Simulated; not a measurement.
Values are calculated unless marked as measured or tabulated.
Sb I, 51 electrons, occupied as [Kr] 4d10 5s2 5p3.

Level of theory: Dirac Kohn-Sham, RPBE, spin-unpolarised, spherical densities, point nucleus; open shells fill j = l - 1/2 first (a radial shooting solver on a logarithmic mesh with Libxc functionals).

Energy parts (eV):
part                       energy
total                 -176434.595
kinetic                186189.062
electron-nucleus      -428440.472
Hartree                 70468.574
exchange-correlation    -4651.759

Orbitals (lengths in bohr, moments of r in powers of bohr; r(max) is where P^2 peaks):
| orbital | occ. | eigenvalue (eV) | <r^2> | r(max) |
|---|---|---|---|---|
| 1s1/2 | 2 | -30286.42 | 0.001094 | 0.01834 |
| 2s1/2 | 2 | -4607.051 | 0.01767 | 0.1038 |
| 2p1/2 | 2 | -4309.383 | 0.01311 | 0.07984 |
| 2p3/2 | 4 | -4057.597 | 0.01441 | 0.08445 |
| 3s1/2 | 2 | -903.1208 | 0.1248 | 0.3001 |
| 3p1/2 | 2 | -781.5642 | 0.1196 | 0.2865 |
| 3p3/2 | 4 | -735.0957 | 0.1280 | 0.2969 |
| 3d3/2 | 4 | -520.7650 | 0.1092 | 0.2426 |
| 3d5/2 | 6 | -511.1086 | 0.1116 | 0.2456 |
| 4s1/2 | 2 | -148.4865 | 0.7076 | 0.7232 |
| 4p1/2 | 2 | -107.4082 | 0.7916 | 0.7464 |
| 4p3/2 | 4 | -98.8399 | 0.8478 | 0.7708 |
| 4d3/2 | 4 | -33.9630 | 1.236 | 0.8422 |
| 4d5/2 | 6 | -32.7218 | 1.269 | 0.8513 |
| 5s1/2 | 2 | -12.5871 | 5.690 | 1.903 |
| 5p1/2 | 2 | -5.0691 | 9.451 | 2.285 |
| 5p3/2 | 1 | -4.4743 | 10.47 | 2.388 |

The highest occupied level is 5p3/2 at -4.474 eV. For comparison, the ionisation energy in NIST's Atomic Spectra Database is 8.608 eV (measured). In exact Kohn-Sham theory the highest level is minus the ionisation energy, but local and semilocal functionals leave it too shallow, through self-interaction and a potential that decays too fast; potentials with the right tail come closer. Summed over all electrons, <r^2> = 61.93 bohr^2, which gives a Langevin (diamagnetic) susceptibility term of -49 x 10^-6 cm^3/mol. The density falls to 0.001 e/bohr^3 at r = 4.68 bohr.

Beside tabulated values, note that spin-unpolarised runs miss the spin-polarisation part of the exchange energy of open shells.

Timing: the run behind this took 0.19 s of wall time on one thread (processor not recorded).
